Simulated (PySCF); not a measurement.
The aim was a calculation of HAlClFSe (SMILES [F][Al]([Cl])[SeH]), singlet, at a GFN2-xTB geometry (such geometries of metal compounds can be far from the true shape) with HF/6-31G, IEF-PCM(water) (PySCF).

PySCF was given this input:
```python
from pyscf import gto, scf, solvent

mol = gto.M(
    atom='''
Al    0.07090545   -0.46661052    0.58425776
Cl    1.80408437   -1.49793956    0.54056999
F    -0.99924496   -0.70788691    1.82368913
Se   -0.61048183    1.07609139   -0.96889304
H    -1.84161832    1.31478426   -0.25587936
''',
    basis='6-31g',
    verbose=4,
)

mf = scf.RHF(mol)
mf = mf.PCM()
mf.with_solvent.method = 'IEF-PCM'
mf.with_solvent.eps = 'water'
mf.kernel()
```

Output, abridged:

```
[INPUT]  4 Se    -0.610481830000   1.076091390000  -0.968893040000 AA   -1.153643462723   2.033518012103  -1.830942489597 Bohr   0.0
[INPUT]  5 H     -1.841618320000   1.314784260000  -0.255879360000 AA   -3.480154250782   2.484582164289  -0.483541911329 Bohr   0.0

nuclear repulsion = 369.530601485065
number of shells = 32
number of NR pGTOs = 208
number of NR cGTOs = 64
basis = 6-31g
ecp = {}

******** <class 'pyscf.solvent._attach_solvent.PCMRHF'> ********
method = PCMRHF
initial guess = minao
damping factor = 0
level_shift factor = 0
DIIS = <class 'pyscf.scf.diis.CDIIS'>
diis_start_cycle = 1
diis_space = 8
diis_damp = 0
SCF conv_tol = 1e-09
SCF conv_tol_grad = None
SCF max_cycles = 50
direct_scf = True
direct_scf_tol = 1e-13
******** <class 'pyscf.solvent.pcm.PCM'> (In testing) ********

WARN: PCM is an experimental feature. It is still in testing.
Features and APIs may be changed in the future.

lebedev_order = 29 (302 grids per sphere)
eps = water
frozen = False
Set gradient conv threshold to 3.16228e-05
Initial guess from minao.
Traceback (most recent call last):
  File "input.py", line 19, in <module>
  File "<string>", line 2, in kernel
  File "site-packages/pyscf/scf/hf.py", line 2099, in scf
  File "site-packages/pyscf/scf/hf.py", line 132, in kernel
  File "site-packages/pyscf/solvent/_attach_solvent.py", line 88, in get_veff
  File "site-packages/pyscf/solvent/ddcosmo.py", line 764, in kernel
  File "site-packages/pyscf/solvent/pcm.py", line 470, in _get_vind
  File "site-packages/pyscf/solvent/pcm.py", line 433, in build
TypeError: unsupported operand type(s) for -: 'str' and 'float'
```

Find the mistake and give the fix.

Eps was given the solvent's name. The program stops before any SCF cycle: `TypeError: unsupported operand type(s) for -: 'str' and 'float'`. Mend: 78.3553.
```diff
 mf.with_solvent.method = 'IEF-PCM'
-mf.with_solvent.eps = 'water'
+mf.with_solvent.eps = 78.3553
 mf.kernel()
```
The mended run converges to -3201.00890 Eh.
